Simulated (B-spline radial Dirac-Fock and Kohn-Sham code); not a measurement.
# Photoemission from Pu at 10600 eV, detector at θ = 54.7°, φ = 0°

System: atomic plutonium, [Rn] 5f6 7s2. Method: Dirac-Hartree-Slater photoionisation with a Latter tail; cross sections with all multipoles, angular parameters from the dipole term and its interference with E2. Computed with a radial atomic solver. Thresholds are tabulated edges, those marked * orbital energies of the model. For linearly polarised light dσ/dΩ = σ/(4π) [1 + β P₂(cos θ) + (δ + γ cos²θ) sin θ cos φ], with θ from the polarisation vector and φ the angle between the beam and the projection of the electron momentum on the plane normal to the polarisation. The dipole factor is 1 + βP₂ and the non-dipole term is the rest of the bracket. Open shells are filled statistically over j.

| subshell | threshold (eV) | σ (kb) | β | γ | δ | dipole factor | non-dipole term | dσ/dΩ (kb/sr) |
| --- | --- | --- | --- | --- | --- | --- | --- | --- |
| 3s | 5933.0 | 4.86 | 1.79 | 0.41 | -0.007 | 1.002 | +0.106 | 0.428 |
| 3p1/2 | 5547.0 | 7.17 | 1.57 | 0.02 | -0.004 | 1.001 | +0.003 | 0.573 |
| 3p3/2 | 4563.0 | 13.5 | 1.67 | 0.02 | 0.031 | 1.001 | +0.031 | 1.11 |
| 3d3/2 | 3970.0 | 10.1 | 1.33 | 0.88 | 0.150 | 1.001 | +0.363 | 1.10 |
| 3d5/2 | 3775.0 | 12.8 | 1.23 | 1.02 | 0.152 | 1.001 | +0.401 | 1.43 |
| 4s | 1559.0 | 1.52 | 1.82 | -0.05 | -0.008 | 1.002 | -0.020 | 0.119 |
| 4p1/2 | 1380.0 | 1.96 | 1.66 | 0.17 | -0.009 | 1.001 | +0.040 | 0.163 |
| 4p3/2 | 1123.0 | 3.47 | 1.77 | 0.27 | 0.029 | 1.002 | +0.096 | 0.303 |
| 4d3/2 | 846.0 | 2.23 | 1.39 | 1.17 | 0.123 | 1.001 | +0.420 | 0.252 |
| 4d5/2 | 798.0 | 2.80 | 1.22 | 1.23 | 0.139 | 1.001 | +0.449 | 0.324 |
| 4f5/2 | 436.0 | 0.402 | 0.84 | 1.65 | 0.382 | 1.001 | +0.760 | 0.0563 |
| 4f7/2 | 424.0 | 0.479 | 0.79 | 1.64 | 0.398 | 1.001 | +0.771 | 0.0676 |
| 5s | 350.0 | 0.412 | 1.82 | -0.10 | -0.008 | 1.002 | -0.035 | 0.0317 |
| 5p1/2 | 283.0 | 0.491 | 1.67 | 0.23 | -0.009 | 1.001 | +0.055 | 0.0413 |
| 5p3/2 | 213.0 | 0.838 | 1.78 | 0.33 | 0.028 | 1.002 | +0.113 | 0.0743 |
| 5d3/2 | 113.0 | 0.443 | 1.40 | 1.23 | 0.118 | 1.001 | +0.430 | 0.0505 |
| 5d5/2 | 102.0 | 0.551 | 1.21 | 1.27 | 0.136 | 1.001 | +0.457 | 0.0640 |
| 5f5/2 | 6.74* | 0.0178 | 0.83 | 1.65 | 0.377 | 1.001 | +0.756 | 0.00249 |
| 5f7/2 | 5.56* | 0.0205 | 0.78 | 1.64 | 0.393 | 1.001 | +0.767 | 0.00289 |
| 6s | 52.59* | 0.0837 | 1.83 | -0.12 | -0.008 | 1.002 | -0.038 | 0.00642 |
| 6p1/2 | 33.38* | 0.0839 | 1.68 | 0.24 | -0.010 | 1.001 | +0.058 | 0.00707 |
| 6p3/2 | 22.85* | 0.128 | 1.78 | 0.34 | 0.028 | 1.002 | +0.116 | 0.0114 |
| 7s | 5.21* | 0.00713 | 1.83 | -0.12 | -0.008 | 1.002 | -0.039 | 0.000546 |
